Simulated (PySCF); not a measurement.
Choosing a molecule for a target property.

All species are isolated and taken at one optimised geometry, non-relativistic unless stated; the electronic structure was computed with PySCF and density fitting.

The conformers computed, where there is a choice (atom-mapped SMILES and torsion angles):
- `[CH3:1][CH:2]([CH3:3])[N:4]([SiH3:5])[CH:6]([CH3:7])[CH3:8]`: C1–C2–N4–Si5 76°, C2–N4–C6–C7 -65°
- `[CH3:1][S:2]/[C:3]([CH3:4])=[CH:5]/[C:6]([CH3:7])=[O:8]`: C1–S2–C3–C4 180°, C3–C5–C6–C7 -179°

The conformers of `CO[C@H]1CCC(=S)C1` aren't listed.

(1) Wanted: lowest triplet excitation (Tamm–Dancoff) between 3.66 eV and 4 eV (TDA PBE0/def2-SVPD) and electronic spatial extent ⟨r²⟩ about the centre of nuclear charge above 600 bohr² (PBE0/def2-SVPD), at PBE0-D3(BJ)/def2-SVP geometries. Which candidate meets both?
A. `Fc1ccc(C#N)cc1`
B. `CC(C)N([SiH3])C(C)C`
C. `C(=C)C#CC#N`
D. `[CH3][Zn][C](C)(C)C`
E. `[F][Ga]([F])[F]`
F. `[NH3]->[Cu][N]=C=S`

(2) Wanted: static isotropic polarisability above 100 au (PBE0/def2-SVPD) and lowest singlet excitation below 5 eV (TDDFT PBE0/def2-SVPD), at PBE0-D3(BJ)/def2-SVP geometries. Which candidate meets both?
A. `N#Cc1ccc(F)cc1`
B. `CC(C)N([SiH3])C(C)C`
C. `[NH3]->[Cu][N]=C=S`
D. `CS/C(C)=C/C(C)=O`
E. `[F][Ga]([F])[F]`
F. `C=CC#CC#N`
G. `CO[C@H]1CCC(=S)C1`

(3) Wanted: vertical ionisation energy below 9 eV (ΔSCF PBE0/def2-SVPD) and dipole moment below 2 D (PBE0/def2-SVPD), at PBE0-D3(BJ)/def2-SVP geometries. Which candidate meets both?
A. `CS/C(C)=C/C(C)=O`
B. `CC(C)N([SiH3])C(C)C`
C. `C(C#N)#CC=C`
D. `c1c(C#N)ccc(F)c1`

Answers

(1) A. Computed values:
```
            species  lowest triplet excitation (Tamm–Dancoff)  electronic spatial extent ⟨r²⟩ about the centre of nuclear charge
        C(=C)C#CC#N                                   2.98 eV                                                          818 bohr²
 [NH3]->[Cu][N]=C=S                                   3.61 eV                                                         1359 bohr²
     Fc1ccc(C#N)cc1                                   3.71 eV                                                         1240 bohr²
[CH3][Zn][C](C)(C)C                                   4.80 eV                                                         1058 bohr²
CC(C)N([SiH3])C(C)C                                   5.39 eV                                                         1380 bohr²
    [F][Ga]([F])[F]                                   7.13 eV                                                          360 bohr²
```

(2) D. Computed values:
| species | static isotropic polarisability | lowest singlet excitation |
| --- | --- | --- |
| [F][Ga]([F])[F] | 23.7 au | 7.50 eV |
| C=CC#CC#N | 73.4 au | 4.51 eV |
| [NH3]->[Cu][N]=C=S | 78.9 au | 3.66 eV |
| N#Cc1ccc(F)cc1 | 85.1 au | 5.18 eV |
| CO[C@H]1CCC(=S)C1 | 97.6 au | 2.51 eV |
| CS/C(C)=C/C(C)=O | 104.1 au | 3.76 eV |
| CC(C)N([SiH3])C(C)C | 109.5 au | 5.53 eV |

(3) B. Computed values:
```csv
species,vertical ionisation energy,dipole moment
CC(C)N([SiH3])C(C)C,7.82 eV,1.23 D
CS/C(C)=C/C(C)=O,8.38 eV,3.72 D
c1c(C#N)ccc(F)c1,9.65 eV,3.30 D
C(C#N)#CC=C,9.82 eV,5.19 D
```

Run times: 8 timed runs behind this (TDDFT PBE0/def2-SVPD; inputs of 4 to 25 atoms) needed 6.1 s to 4.1 min of wall time each (median 1.8 min), on one thread of various Arm Neoverse processors (where recorded). Some hosts were shared, so the times are rough.
